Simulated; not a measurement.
Input:

```yaml
crystal:
  periodic: [false, false, false]
  atoms:
    - { symbol: Ti, position_ang: [-0.092072, 0.078873, -0.032726] }
    - { symbol: O, position_ang: [-0.115914, 0.046676, 1.836387] }
    - { symbol: H, position_ang: [-0.943034, 0.187303, 2.339669] }
    - { symbol: Cl, position_ang: [1.925082, 0.331745, -0.82311] }
    - { symbol: Cl, position_ang: [-1.236266, 1.856276, -0.580458] }
    - { symbol: Cl, position_ang: [-1.188732, -1.598239, -0.896788] }
    - { symbol: F, position_ang: [1.414867, -2.240011, 1.19236] }
    - { symbol: H, position_ang: [1.169268, -1.738822, 1.941366] }
basis:
  gaussian: { orbitals: def2-SVP }
hamiltonian:
  xc: pbe
  dispersion: d4
relax:
  f_tol: 0.03
  max_steps: 50
```

Launched with:

```bash
$ dft run input.yaml --threads 4 --pin off --max-ram 5120MiB --backend cpu --events-out ev --progress --plain --runs-dir out
```

Hardware: 4 threads of Arm Neoverse V1, with other jobs on the host.

Q: Roughly how long does this run take, and how much memory?

A: 23 s, with a peak of 0.21 GiB, for 11 ionic steps.
